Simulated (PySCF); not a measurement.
**Finite-field polarisability of Pd⁺ (palladium, charge +1)**

[Kr] 4d9, 2D determinant. All numbers are calculated (PySCF 2.14, scalar relativity through the core potential, in aug-cc-pVDZ-PP with ECP28MDF (5s5p4d2f, 54 functions)). Frozen: 4s2 4p6. Energy changes in a uniform field (μhartree):

```tsv
axis	F (au)	HF	MP2	CCSD	CCSD(T)
x	0.0048	-101.144	-109.710	-107.983	-109.876
x	0.0096	-405.039	-439.782	-432.847	-440.492
z	0.0046	-102.168	-111.643	-109.770	-111.974
z	0.0092	-408.878	-446.858	-439.355	-448.197
```

By symmetry the remaining axis equals x.

Task: Derive α along x at CCSD(T) from the two fields.

Result: With ΔE = −αF²/2 − γF⁴/24, α = −(16 ΔE(F) − ΔE(2F))/(6F²) = 9.531 bohr³.

Task: And the mean polarisability at each level?

Result: The components xx, yy, zz at CCSD(T) are 9.531, 9.531, 10.58, the third axis being equal by symmetry to one of the two computed. Means: HF 9.069, MP2 9.861, CCSD 9.702, CCSD(T) 9.881 bohr³.

A double-zeta set is small for polarisabilities.
